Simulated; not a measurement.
1,2-elimination

Start structure (CH6ClNSi, closed shell), relaxed at PBE0-D4/def2-TZVP:

```json
{"atom": "Si1", "x (Å)": "-0.4514", "y (Å)": "-0.2657", "z (Å)": "-0.3682"}
{"atom": "C2", "x (Å)": "1.3224", "y (Å)": "0.2706", "z (Å)": "-0.4057"}
{"atom": "N3", "x (Å)": "-1.2304", "y (Å)": "0.3953", "z (Å)": "0.9975"}
{"atom": "H4", "x (Å)": "-0.7948", "y (Å)": "0.3346", "z (Å)": "1.9045"}
{"atom": "H5", "x (Å)": "-1.2281", "y (Å)": "0.1419", "z (Å)": "-1.5608"}
{"atom": "Cl6", "x (Å)": "-0.4547", "y (Å)": "-2.3468", "z (Å)": "-0.4109"}
{"atom": "H7", "x (Å)": "1.3903", "y (Å)": "1.3591", "z (Å)": "-0.4680"}
{"atom": "H8", "x (Å)": "1.8365", "y (Å)": "-0.1646", "z (Å)": "-1.2646"}
{"atom": "H9", "x (Å)": "1.8432", "y (Å)": "-0.0588", "z (Å)": "0.4971"}
{"atom": "H10", "x (Å)": "-2.2330", "y (Å)": "0.3343", "z (Å)": "1.0789"}
```

The step: CH₆ClNSi ([CH3][SiH]([NH2])[Cl]) → SiNH₂Cl ([NH][SiH][Cl]) + CH₄; bonds formed: C2–H4; bonds broken: Si1–C2, N3–H4. Basis: def2-TZVPP and def2-QZVPP; cores frozen in the correlated methods. Extrapolation: Hartree–Fock as exp(−7.88 √X), correlation as X^−2.97. Energies below are by CCSD(T) at an estimated basis limit (MP2 extrapolated from triple and quadruple zeta, plus CCSD(T) − MP2 in triple zeta).

Q: What are the electronic barrier and the energy of the step, from the start structure to the end structure? (To be estimated.)

A: The calculation gives: Barrier 83.92 kcal/mol; step energy 52.88 kcal/mol (uphill); reverse barrier, their difference, 31.04 kcal/mol. Barrier and step energy count from the start structure, the reverse barrier from the end structure.

The saddle point: One imaginary mode of 1155i cm⁻¹.
```json
{"pair": "C2–H4", "start (Å)": "3.13", "saddle (Å)": "1.28", "end (Å)": "1.09"}
{"pair": "Si1–C2", "start (Å)": "1.85", "saddle (Å)": "2.11", "end (Å)": "3.47"}
{"pair": "N3–H4", "start (Å)": "1.01", "saddle (Å)": "1.51", "end (Å)": "3.26"}
```

Zero-point energy (harmonic, PBE0-D4): ZPE is 46.22 kcal/mol at the start and 42.05 kcal/mol at the saddle, so the barrier goes from 83.92 to 79.75 kcal/mol.

First-order rate constant out of the start structure at 898 K by transition-state theory, with harmonic vibrational free energies alone and no tunnelling: ΔA‡ = 79.42 kcal/mol, so k = (kB T/h) exp(−ΔA‡/kB T) ≈ 10^-6 s⁻¹ (an order of magnitude at best: rotation, the number of equivalent paths and anharmonicity are left out).

The T1 diagnostic stays at or below 0.016.

Labels in which every atom is bracketed show which atoms are joined, not bond orders.

For scale, one of the runs: CCSD(T)/def2-TZVPP, 230 basis functions, launched by `dft run in.yaml --threads 4 --pin off --events-out ev --progress --plain --max-ram 9574MiB`. Hardware: 4 CPU threads of an Arm Neoverse V1, shared host. Wall time 89 s; peak host memory 3.7 GiB.
